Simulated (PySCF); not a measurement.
PySCF job for Ga2(mu-Cl)2(H)4 (Cl2Ga2H4), SMILES [GaH2][Cl].[Cl][GaH2] (of the two monomers; the molecule is their bridged dimer), neutral, multiplicity 1, PBE/def2-TZVP. Coordinates come from a B3LYP-D3(BJ)/def2-SVP optimisation. The isomer is the one that the SMILES or the coordinates give; other isomers of the formula were not compared.

```python
import numpy as np
from pyscf import gto, scf, dft, lo
from pyscf.data import radii
from pyscf.prop.polarizability import rks as pol

mol = gto.M(
    atom='''
    Ga   -0.00000000   -1.70601522    0.00268084
    Ga    0.00000000    1.70601522    0.00268084
    Cl   -1.68963607    0.00000000   -0.00556848
    H     0.00000001   -2.32176269   -1.42563356
    H    -0.00000000   -2.30725700    1.43719170
    Cl    1.68963607   -0.00000000   -0.00556848
    H     0.00000000    2.32176269   -1.42563355
    H    -0.00000001    2.30725699    1.43719171
    ''',
    basis='def2-TZVP',
    charge=0,
    spin=0,
    symmetry=True,
    max_memory=1600,
    verbose=4,
)
mf = dft.RKS(mol, xc='pbe').density_fit(auxbasis='def2-universal-jkfit')
mf.grids.level = 3
mf.conv_tol = 1e-10
mf.max_cycle = 100
mf.kernel()
mf.analyze()

# [left out here: the lines that compute and print the populations, bond orders and multipoles]
```

Output:

```
[...]
MO #122 (B2 #35), energy= 1.18632195914717 occ= 0
MO #123 (B2 #36), energy= 1.64747349385773 occ= 0
MO #124 (A1 #44), energy= 1.6663760258181 occ= 0
MO #125 (A2 #19), energy= 1.67812542949293 occ= 0
MO #126 (A1 #45), energy= 1.72780084384479 occ= 0
MO #127 (B1 #27), energy= 1.73142296496863 occ= 0
MO #128 (B1 #28), energy= 1.73367088005832 occ= 0
MO #129 (B1 #29), energy= 1.74048134072132 occ= 0
MO #130 (B2 #37), energy= 1.74981126235238 occ= 0
MO #131 (A2 #20), energy= 1.76328480049767 occ= 0
MO #132 (A1 #46), energy= 1.78499478078227 occ= 0
MO #133 (B1 #30), energy= 1.79519616724593 occ= 0
MO #134 (A2 #21), energy= 1.82519590558229 occ= 0
MO #135 (A1 #47), energy= 1.84210219743539 occ= 0
MO #136 (A1 #48), energy= 1.85972279945007 occ= 0
MO #137 (A2 #22), energy= 1.86465043951877 occ= 0
MO #138 (B1 #31), energy= 1.87563412424128 occ= 0
MO #139 (B2 #38), energy= 1.87780050258634 occ= 0
MO #140 (B2 #39), energy= 1.93475537672311 occ= 0
MO #141 (A1 #49), energy= 1.94653345528225 occ= 0
MO #142 (B2 #40), energy= 1.97204310846192 occ= 0
MO #143 (B2 #41), energy= 1.97885672585053 occ= 0
MO #144 (B1 #32), energy= 1.98119290689902 occ= 0
MO #145 (B1 #33), energy= 2.02170895423713 occ= 0
MO #146 (A1 #50), energy= 2.03693550055617 occ= 0
MO #147 (B1 #34), energy= 2.04737559078958 occ= 0
MO #148 (A1 #51), energy= 2.05398249324935 occ= 0
MO #149 (A2 #23), energy= 2.06059475093649 occ= 0
MO #150 (A1 #52), energy= 2.06852764903174 occ= 0
MO #151 (A2 #24), energy= 2.10239460386054 occ= 0
MO #152 (B1 #35), energy= 2.14881686220385 occ= 0
MO #153 (B1 #36), energy= 2.14993632434422 occ= 0
MO #154 (B2 #42), energy= 2.15053650097117 occ= 0
MO #155 (A2 #25), energy= 2.16189780632377 occ= 0
MO #156 (B2 #43), energy= 2.1819565964282 occ= 0
MO #157 (A1 #53), energy= 2.19218653448444 occ= 0
MO #158 (A1 #54), energy= 2.2038189349414 occ= 0
MO #159 (B1 #37), energy= 2.27419728765097 occ= 0
MO #160 (B2 #44), energy= 2.30040151038156 occ= 0
MO #161 (A1 #55), energy= 2.32776206087535 occ= 0
MO #162 (B2 #45), energy= 2.3298072764489 occ= 0
MO #163 (A1 #56), energy= 2.33245664992308 occ= 0
MO #164 (B1 #38), energy= 2.33891437034018 occ= 0
MO #165 (A2 #26), energy= 2.35595137450511 occ= 0
MO #166 (A2 #27), energy= 2.38062203708204 occ= 0
MO #167 (A1 #57), energy= 2.38160971032707 occ= 0
MO #168 (B2 #46), energy= 2.4005253168252 occ= 0
MO #169 (B1 #39), energy= 2.47061943416175 occ= 0
MO #170 (B2 #47), energy= 2.47778101930449 occ= 0
MO #171 (A1 #58), energy= 2.49133420692038 occ= 0
MO #172 (B2 #48), energy= 2.52876391223225 occ= 0
MO #173 (A2 #28), energy= 2.58314516802276 occ= 0
MO #174 (A1 #59), energy= 2.60866773271066 occ= 0
MO #175 (A1 #60), energy= 2.63163141826252 occ= 0
MO #176 (B2 #49), energy= 2.64993225754266 occ= 0
MO #177 (A1 #61), energy= 2.71959287675449 occ= 0
MO #178 (B2 #50), energy= 2.72626944339466 occ= 0
MO #179 (A1 #62), energy= 3.43065254701937 occ= 0
MO #180 (B2 #51), energy= 3.44185812665498 occ= 0
MO #181 (B2 #52), energy= 3.70502049931838 occ= 0
MO #182 (A1 #63), energy= 3.73096070713355 occ= 0
MO #183 (B1 #40), energy= 3.76587859680176 occ= 0
MO #184 (A2 #29), energy= 3.83718154591481 occ= 0
MO #185 (A1 #64), energy= 4.74626738330269 occ= 0
MO #186 (B2 #53), energy= 4.78273112851529 occ= 0
MO #187 (B1 #41), energy= 10.5222111099295 occ= 0
MO #188 (A1 #65), energy= 10.5790129407804 occ= 0
MO #189 (A1 #66), energy= 10.6996519918091 occ= 0
MO #190 (B2 #54), energy= 10.7078639262517 occ= 0
MO #191 (B1 #42), energy= 10.7093671554808 occ= 0
MO #192 (A2 #30), energy= 10.7660809583823 occ= 0
MO #193 (B1 #43), energy= 24.7517569022002 occ= 0
MO #194 (A1 #67), energy= 24.8828206955161 occ= 0
 ** Mulliken pop on meta-lowdin orthogonal AOs  **
 ** Mulliken pop  **
pop of  0 Ga 1s           1.99997
pop of  0 Ga 2s           1.99961
pop of  0 Ga 3s           1.99796
pop of  0 Ga 4s           1.12104
pop of  0 Ga 5s           0.00691
pop of  0 Ga 6s           0.00085
pop of  0 Ga 2px          1.99995
pop of  0 Ga 2py          1.99995
pop of  0 Ga 2pz          1.99995
pop of  0 Ga 3px          1.99983
pop of  0 Ga 3py          1.99984
pop of  0 Ga 3pz          1.99991
pop of  0 Ga 4px          0.28090
pop of  0 Ga 4py          0.41101
pop of  0 Ga 4pz          0.85114
pop of  0 Ga 5px          0.00678
pop of  0 Ga 5py          0.00737
pop of  0 Ga 5pz          0.01276
pop of  0 Ga 6px          0.00022
pop of  0 Ga 6py          0.00017
pop of  0 Ga 6pz          0.00028
pop of  0 Ga 3dxy         1.99847
pop of  0 Ga 3dyz         1.99744
pop of  0 Ga 3dz^2        1.99609
pop of  0 Ga 3dxz         1.99849
pop of  0 Ga 3dx2-y2      1.99850
pop of  0 Ga 4dxy         0.00217
pop of  0 Ga 4dyz         0.00217
pop of  0 Ga 4dz^2        0.00226
pop of  0 Ga 4dxz         0.00133
pop of  0 Ga 4dx2-y2      0.00146
pop of  0 Ga 5dxy         0.00076
pop of  0 Ga 5dyz         0.00108
pop of  0 Ga 5dz^2        0.00080
pop of  0 Ga 5dxz         0.00128
pop of  0 Ga 5dx2-y2      0.00165
pop of  0 Ga 6dxy         0.00054
pop of  0 Ga 6dyz         0.00046
pop of  0 Ga 6dz^2        0.00063
pop of  0 Ga 6dxz         0.00011
pop of  0 Ga 6dx2-y2      0.00048
pop of  0 Ga 4f-3         0.00060
pop of  0 Ga 4f-2         0.00027
pop of  0 Ga 4f-1         0.00148
pop of  0 Ga 4f+0         0.00009
pop of  0 Ga 4f+1         0.00010
pop of  0 Ga 4f+2         0.00008
pop of  0 Ga 4f+3         0.00030
pop of  1 Ga 1s           1.99997
pop of  1 Ga 2s           1.99961
pop of  1 Ga 3s           1.99796
pop of  1 Ga 4s           1.12104
pop of  1 Ga 5s           0.00691
pop of  1 Ga 6s           0.00085
pop of  1 Ga 2px          1.99995
pop of  1 Ga 2py          1.99995
pop of  1 Ga 2pz          1.99995
pop of  1 Ga 3px          1.99983
pop of  1 Ga 3py          1.99984
pop of  1 Ga 3pz          1.99991
pop of  1 Ga 4px          0.28090
pop of  1 Ga 4py          0.41101
pop of  1 Ga 4pz          0.85114
pop of  1 Ga 5px          0.00678
pop of  1 Ga 5py          0.00737
pop of  1 Ga 5pz          0.01276
pop of  1 Ga 6px          0.00022
pop of  1 Ga 6py          0.00017
pop of  1 Ga 6pz          0.00028
pop of  1 Ga 3dxy         1.99847
pop of  1 Ga 3dyz         1.99744
pop of  1 Ga 3dz^2        1.99609
pop of  1 Ga 3dxz         1.99849
pop of  1 Ga 3dx2-y2      1.99850
pop of  1 Ga 4dxy         0.00217
pop of  1 Ga 4dyz         0.00217
pop of  1 Ga 4dz^2        0.00226
pop of  1 Ga 4dxz         0.00133
pop of  1 Ga 4dx2-y2      0.00146
pop of  1 Ga 5dxy         0.00076
pop of  1 Ga 5dyz         0.00108
pop of  1 Ga 5dz^2        0.00080
pop of  1 Ga 5dxz         0.00128
pop of  1 Ga 5dx2-y2      0.00165
pop of  1 Ga 6dxy         0.00054
pop of  1 Ga 6dyz         0.00046
pop of  1 Ga 6dz^2        0.00063
pop of  1 Ga 6dxz         0.00011
pop of  1 Ga 6dx2-y2      0.00048
pop of  1 Ga 4f-3         0.00060
pop of  1 Ga 4f-2         0.00027
pop of  1 Ga 4f-1         0.00148
pop of  1 Ga 4f+0         0.00009
pop of  1 Ga 4f+1         0.00010
pop of  1 Ga 4f+2         0.00008
pop of  1 Ga 4f+3         0.00030
pop of  2 Cl 1s           1.99999
pop of  2 Cl 2s           1.99964
pop of  2 Cl 3s           1.83688
pop of  2 Cl 4s           0.00054
pop of  2 Cl 5s           0.00020
pop of  2 Cl 2px          1.99988
pop of  2 Cl 2py          1.99988
pop of  2 Cl 2pz          1.99990
pop of  2 Cl 3px          1.74930
pop of  2 Cl 3py          1.65718
pop of  2 Cl 3pz          1.95454
pop of  2 Cl 4px          0.00023
pop of  2 Cl 4py          0.00204
pop of  2 Cl 4pz          0.00117
pop of  2 Cl 5px          0.00023
pop of  2 Cl 5py          0.00021
pop of  2 Cl 5pz          0.00012
pop of  2 Cl 6px          0.00003
pop of  2 Cl 6py          0.00007
pop of  2 Cl 6pz          0.00013
pop of  2 Cl 3dxy         0.00435
pop of  2 Cl 3dyz         0.00053
pop of  2 Cl 3dz^2        0.00221
pop of  2 Cl 3dxz         0.00181
pop of  2 Cl 3dx2-y2      0.00218
pop of  2 Cl 4dxy         0.00021
pop of  2 Cl 4dyz         0.00004
pop of  2 Cl 4dz^2        0.00023
pop of  2 Cl 4dxz         0.00016
pop of  2 Cl 4dx2-y2      0.00018
pop of  2 Cl 4f-3         0.00003
pop of  2 Cl 4f-2         0.00002
pop of  2 Cl 4f-1         0.00012
pop of  2 Cl 4f+0         0.00013
pop of  2 Cl 4f+1         0.00016
pop of  2 Cl 4f+2         0.00001
pop of  2 Cl 4f+3         0.00009
pop of  3 H 1s            1.03461
pop of  3 H 2s            0.00273
pop of  3 H 3s            0.00037
pop of  3 H 2px           0.00011
pop of  3 H 2py           0.00030
pop of  3 H 2pz           0.00177
pop of  4 H 1s            1.03471
pop of  4 H 2s            0.00273
pop of  4 H 3s            0.00037
pop of  4 H 2px           0.00011
pop of  4 H 2py           0.00029
pop of  4 H 2pz           0.00178
pop of  5 Cl 1s           1.99999
pop of  5 Cl 2s           1.99964
pop of  5 Cl 3s           1.83688
pop of  5 Cl 4s           0.00054
pop of  5 Cl 5s           0.00020
pop of  5 Cl 2px          1.99988
pop of  5 Cl 2py          1.99988
pop of  5 Cl 2pz          1.99990
pop of  5 Cl 3px          1.74930
pop of  5 Cl 3py          1.65718
pop of  5 Cl 3pz          1.95454
pop of  5 Cl 4px          0.00023
pop of  5 Cl 4py          0.00204
pop of  5 Cl 4pz          0.00117
pop of  5 Cl 5px          0.00023
pop of  5 Cl 5py          0.00021
pop of  5 Cl 5pz          0.00012
pop of  5 Cl 6px          0.00003
pop of  5 Cl 6py          0.00007
pop of  5 Cl 6pz          0.00013
pop of  5 Cl 3dxy         0.00435
pop of  5 Cl 3dyz         0.00053
pop of  5 Cl 3dz^2        0.00221
pop of  5 Cl 3dxz         0.00181
pop of  5 Cl 3dx2-y2      0.00218
pop of  5 Cl 4dxy         0.00021
pop of  5 Cl 4dyz         0.00004
pop of  5 Cl 4dz^2        0.00023
pop of  5 Cl 4dxz         0.00016
pop of  5 Cl 4dx2-y2      0.00018
pop of  5 Cl 4f-3         0.00003
pop of  5 Cl 4f-2         0.00002
pop of  5 Cl 4f-1         0.00012
pop of  5 Cl 4f+0         0.00013
pop of  5 Cl 4f+1         0.00016
pop of  5 Cl 4f+2         0.00001
pop of  5 Cl 4f+3         0.00009
pop of  6 H 1s            1.03461
pop of  6 H 2s            0.00273
pop of  6 H 3s            0.00037
pop of  6 H 2px           0.00011
pop of  6 H 2py           0.00030
pop of  6 H 2pz           0.00177
pop of  7 H 1s            1.03471
pop of  7 H 2s            0.00273
pop of  7 H 3s            0.00037
pop of  7 H 2px           0.00011
pop of  7 H 2py           0.00029
pop of  7 H 2pz           0.00178
 [note: PySCF takes these on meta-Lowdin orbitals]
 ** Mulliken atomic charges  **
charge of    0Ga =      0.29450
charge of    1Ga =      0.29450
charge of    2Cl =     -0.21461
charge of    3H =     -0.03989
charge of    4H =     -0.04000
charge of    5Cl =     -0.21461
charge of    6H =     -0.03989
charge of    7H =     -0.04000
Dipole moment(X, Y, Z, Debye): -0.00000, -0.00000,  0.00576
Mulliken charges [ 0.3633  0.3633 -0.2696 -0.0469 -0.0468 -0.2696 -0.0469 -0.0468] spin [0. 0. 0. 0. 0. 0. 0. 0.]
lowdin charges [-0.1439 -0.1439  0.3106 -0.0834 -0.0833  0.3106 -0.0834 -0.0833] spin [0. 0. 0. 0. 0. 0. 0. 0.]
meta_lowdin charges [ 0.2945  0.2945 -0.2146 -0.0399 -0.04   -0.2146 -0.0399 -0.04  ] spin [0. 0. 0. 0. 0. 0. 0. 0.]
IAO charges [ 0.4371  0.4371 -0.223  -0.107  -0.1071 -0.223  -0.107  -0.1071] spin [0. 0. 0. 0. 0. 0. 0. 0.]
bond order Ga1-Ga2: Mayer 0.019, Wiberg (Lowdin) 0.196
bond order Ga1-Cl3: Mayer 0.583, Wiberg (Lowdin) 1.069
bond order Ga2-Cl3: Mayer 0.583, Wiberg (Lowdin) 1.069
bond order Ga1-H4: Mayer 0.917, Wiberg (Lowdin) 0.962
bond order Ga1-H5: Mayer 0.917, Wiberg (Lowdin) 0.962
bond order Ga1-Cl6: Mayer 0.583, Wiberg (Lowdin) 1.069
bond order Ga2-Cl6: Mayer 0.583, Wiberg (Lowdin) 1.069
bond order Ga2-H7: Mayer 0.917, Wiberg (Lowdin) 0.962
bond order Ga2-H8: Mayer 0.917, Wiberg (Lowdin) 0.962
dipole / D [-0.     -0.      0.0058] traceless quadrupole (Buckingham) / D A [[-1.1244  0.      0.    ]
 [ 0.      5.6989  0.    ]
 [ 0.      0.     -4.5745]]
ESP charges [ 0.468   0.468  -0.2098 -0.1286 -0.1296 -0.2098 -0.1286 -0.1296]
Isotropic polarizability 85.304531538
Polarizability anisotropy 22.4514821588
```

Self-consistency was reached.

Cost: about 90 core-seconds (a rough figure).
